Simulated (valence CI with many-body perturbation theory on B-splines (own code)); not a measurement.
Lv CIII: electric-dipole lines

Calculated by relativistic CI+MBPT: four valence electrons over a frozen Dirac-Fock core [Ne], radial functions for each j: 11 s, 11 p, 10 d, 8 f, 5 g, 2 h, with the one-electron correlation potential Σ1 (screened to all orders), the two-electron term Σ2, the three-electron term Σ3, Breit, model QED; selected single and double excitations, second order for the rest, scaled by the run's own slope (own B-spline code, finite nucleus).

No measured spectrum was set against this ion. As an estimate, large intervals hold to a few tenths of a per cent, small ones and those within an open d or f shell to about a per cent. Among the levels kept, up to 1100 cm⁻¹ of a level comes from second order outside the variational space, and about a tenth of that is noise between levels of different J, which matters for small intervals. The start configuration was taken from a lighter ion of the sequence.

Lines 201 to 250 of 556 in falling wavelength, among levels below 12591 eV, chosen from the strongest by gf and those to the six lowest levels. Wavelengths and rates use the calculated energies. Electric multipoles are in the length gauge, E1 and E2 with the static RPA response of the core. Weak lines are less certain than strong ones. Lines between different terms over intervals too small for the method are left out, as are lines whose strength nearly cancels. Where a level lies close to another of its J and parity, the split of strength between their lines is uncertain. The highest levels of a list are the least certain.

Levels are named by their leading jj configuration (3d3/2^4 stands for four electrons in 3d with j = 3/2), which in mixed levels can hold well under half, so a name can repeat and another be missing. Letters in brackets count levels of one name in rising energy.

```
λ vac (Å)                           Upper                           Lower   A (s⁻¹)  S (a.u.)
    3.082      (3s 3p3/2^2 3d5/2) J=1 [a]      (3s^2 3p3/2 3d5/2) J=2 [a]  7.24e+13  3.14e-03
    3.082      (3s 3p3/2^2 3d3/2) J=1 [b]          (3s^2 3p3/2 3d3/2) J=2  1.12e+14  4.86e-03
    3.081      (3s 3p3/2^2 3d3/2) J=1 [b]          (3s^2 3p3/2 3d3/2) J=1  2.93e+13  1.27e-03
    3.081       (3p1/2^2 3p3/2 3d5/2) J=2          (3s 3p1/2^2 3d5/2) J=2  4.03e+13  2.91e-03
    3.081   (3p1/2 3p3/2^2 3d3/2) J=2 [b]  (3s 3p1/2 3p3/2 3d3/2) J=2 [c]  2.79e+13  2.01e-03
    3.081   (3p1/2 3p3/2 3d3/2^2) J=1 [b]          (3s 3p1/2 3d3/2^2) J=0  2.64e+13  1.14e-03
    3.080  (3s 3p1/2 3p3/2 3d3/2) J=2 [d]          (3s^2 3p1/2 3d3/2) J=1  1.37e+14  9.85e-03
    3.080      (3s 3p3/2^2 3d5/2) J=3 [a]      (3s^2 3p3/2 3d5/2) J=2 [b]  5.80e+13  5.85e-03
    3.080      (3s 3p3/2^2 3d5/2) J=3 [a]      (3s^2 3p3/2 3d5/2) J=2 [a]  6.07e+13  6.12e-03
    3.079      (3s 3p3/2^2 3d3/2) J=2 [a]      (3s 3p1/2 3p3/2^2) J=2 [b]  1.33e+14  9.55e-03
    3.079      (3s 3p3/2 3d3/2^2) J=2 [c]              (3s^2 3d3/2^2) J=2  1.42e+14  1.02e-02
    3.078      (3s 3p3/2 3d3/2^2) J=1 [b]              (3s^2 3d3/2^2) J=2  9.66e+13  4.17e-03
    3.078   (3p1/2 3p3/2 3d3/2^2) J=2 [a]       (3p1/2^2 3p3/2 3d3/2) J=1  1.82e+13  1.31e-03
    3.078  (3s 3p1/2 3p3/2 3d5/2) J=4 [c]          (3s^2 3p1/2 3d5/2) J=3  9.27e+13  1.20e-02
    3.077           (3p1/2^2 3p3/2^2) J=2          (3s 3p1/2^2 3p3/2) J=1  6.86e+13  4.93e-03
    3.077      (3s 3p3/2^2 3d5/2) J=2 [b]          (3s^2 3p3/2 3d5/2) J=1  1.18e+14  8.49e-03
    3.076      (3s 3p3/2 3d3/2^2) J=3 [a]  (3s 3p1/2 3p3/2 3d3/2) J=2 [d]  1.04e+14  1.05e-02
    3.075  (3s 3p1/2 3p3/2 3d3/2) J=1 [a]          (3s 3p1/2^2 3p3/2) J=2  3.48e+12  1.50e-04
    3.075      (3s 3p3/2^2 3d5/2) J=4 [b]          (3s^2 3p3/2 3d5/2) J=3  1.30e+14  1.68e-02
    3.075          (3s 3p1/2 3p3/2^2) J=0          (3s^2 3p1/2 3p3/2) J=1  6.17e+13  8.86e-04
    3.075  (3s 3p1/2 3p3/2 3d5/2) J=3 [c]          (3s^2 3p1/2 3d5/2) J=2  1.49e+14  1.50e-02
    3.075  (3s 3p1/2 3p3/2 3d3/2) J=1 [d]          (3s^2 3p1/2 3d3/2) J=1  5.62e+13  2.42e-03
    3.074   (3p1/2 3p3/2^2 3d3/2) J=1 [b]  (3s 3p1/2 3p3/2 3d3/2) J=2 [d]  9.29e+13  4.00e-03
    3.074   (3p1/2 3p3/2^2 3d3/2) J=2 [b]  (3s 3p1/2 3p3/2 3d3/2) J=1 [c]  1.87e+13  1.34e-03
    3.073      (3s 3p3/2 3d3/2^2) J=2 [a]  (3s 3p1/2 3p3/2 3d3/2) J=1 [d]  3.23e+13  2.32e-03
    3.073                (3s 3p3/2^3) J=2              (3s^2 3p3/2^2) J=2  2.24e+14  1.60e-02
    3.073   (3p1/2 3p3/2^2 3d3/2) J=3 [a]  (3s 3p1/2 3p3/2 3d3/2) J=2 [b]  1.45e+14  1.46e-02
    3.073      (3s 3p3/2 3d3/2^2) J=3 [b]              (3s^2 3d3/2^2) J=2  5.76e+14  5.77e-02
    3.072             (3p1/2 3p3/2^3) J=1      (3s 3p1/2 3p3/2^2) J=1 [a]  5.15e+13  2.21e-03
    3.070   (3p1/2 3p3/2 3d3/2^2) J=1 [a]       (3p1/2^2 3p3/2 3d3/2) J=1  2.92e+13  1.25e-03
    3.070      (3s 3p3/2 3d3/2^2) J=1 [c]              (3s^2 3d3/2^2) J=0  4.11e+14  1.76e-02
    3.070   (3p1/2 3p3/2^2 3d3/2) J=2 [b]  (3s 3p1/2 3p3/2 3d3/2) J=1 [b]  7.13e+13  5.09e-03
    3.069  (3s 3p1/2 3p3/2 3d5/2) J=1 [b]          (3s^2 3p1/2 3d5/2) J=2  7.00e+13  2.99e-03
    3.069  (3s 3p1/2 3p3/2 3d3/2) J=2 [b]          (3s^2 3p1/2 3d3/2) J=2  8.82e+13  6.29e-03
    3.069  (3s 3p1/2 3p3/2 3d3/2) J=0 [b]          (3s^2 3p1/2 3d3/2) J=1  1.02e+14  1.46e-03
    3.068             (3p1/2 3p3/2^3) J=1      (3s 3p1/2 3p3/2^2) J=2 [b]  7.53e+13  3.22e-03
    3.068   (3p1/2 3p3/2^2 3d3/2) J=2 [c]  (3s 3p1/2 3p3/2 3d3/2) J=1 [c]  2.85e+13  2.03e-03
    3.068  (3s 3p1/2 3p3/2 3d3/2) J=3 [a]          (3s 3p1/2^2 3p3/2) J=2  3.85e+12  3.85e-04
    3.068   (3p1/2 3p3/2 3d3/2^2) J=1 [a]      (3s 3p1/2 3d3/2^2) J=2 [a]  9.57e+13  4.09e-03
    3.067       (3p1/2^2 3p3/2 3d5/2) J=3          (3s 3p1/2^2 3d5/2) J=2  2.52e+13  2.51e-03
    3.067          (3s 3p1/2^2 3p3/2) J=1              (3s^2 3p1/2^2) J=0  5.72e+13  2.44e-03
    3.067      (3s 3p1/2 3p3/2^2) J=2 [b]          (3s^2 3p1/2 3p3/2) J=2  1.18e+14  8.40e-03
    3.066  (3s 3p1/2 3d3/2 3d5/2) J=4 [a]          (3s 3p1/2^2 3d5/2) J=3  1.07e+13  1.37e-03
    3.066       (3p1/2^2 3p3/2 3d3/2) J=3          (3s 3p1/2^2 3d3/2) J=2  2.79e+13  2.78e-03
    3.066   (3p1/2 3p3/2^2 3d3/2) J=2 [c]  (3s 3p1/2 3p3/2 3d3/2) J=3 [c]  4.69e+13  3.33e-03
    3.065   (3p1/2 3p3/2^2 3d3/2) J=1 [c]  (3s 3p1/2 3p3/2 3d3/2) J=1 [d]  7.90e+13  3.37e-03
    3.065      (3s 3p3/2^2 3d3/2) J=3 [b]          (3s^2 3p3/2 3d3/2) J=2  2.20e+14  2.19e-02
    3.065      (3s 3p3/2^2 3d5/2) J=3 [c]          (3s^2 3p3/2 3d5/2) J=3  2.01e+14  1.99e-02
    3.064   (3p1/2 3p3/2^2 3d3/2) J=2 [c]  (3s 3p1/2 3p3/2 3d3/2) J=1 [b]  4.75e+13  3.37e-03
    3.062       (3p1/2 3p3/2 3d3/2^2) J=3      (3s 3p1/2 3d3/2^2) J=2 [a]  1.29e+14  1.28e-02
```

Timing: the run behind this took 2.2 min of wall time on one thread of Arm Neoverse V1. The host was shared with other jobs, which can slow a run.
